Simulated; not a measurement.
Input (PBE/def2-TZVPD):

Input:
```yaml
crystal:
  periodic: [false, false, false]
  atoms:
    - {symbol: B, position_ang: [-0.00000000, -0.00000000, -0.61304571]}
    - {symbol: N, position_ang: [0.00000000, 0.00000000, 0.69245456]}
    - {symbol: H, position_ang: [-0.00000000, -0.00000000, -1.78195339]}
basis:
  gaussian:
    orbitals: def2-TZVPD
hamiltonian:
  xc: {name: PBE}
total_charge: -1
```

Output:

```
Functional definition: PBE
integrals: 0.01 GiB planned
395 factors; their error is unknown
mean field: 0.14 GiB planned
mean field evaluation 1: about -2179.5321 eV, gradient 1.4e1 eV
mean field evaluation 2: about -2179.3126 eV, gradient 1.5e1 eV
mean field evaluation 4: about -2180.1122 eV, gradient 6.5e-1 eV
mean field evaluation 8: about -2180.1099 eV, gradient 1.6e-2 eV
mean field -2180.10992190 eV, -80.1175618983 hartree, gradient 2.2e-5 eV, S^2 0.000000; 0 other end points of the search recorded, 0 dependent functions left out
reference -2180.10996658 eV, -80.1175635402 hartree; 7, 7 occupied and 76, 76 virtual orbitals, 395 factors
Total energy: -2180.10996658 eV, -80.1175635402 hartree
```

This state (charge -1, singlet) is run at the relaxed geometry of the species with charge 0 and multiplicity 2.
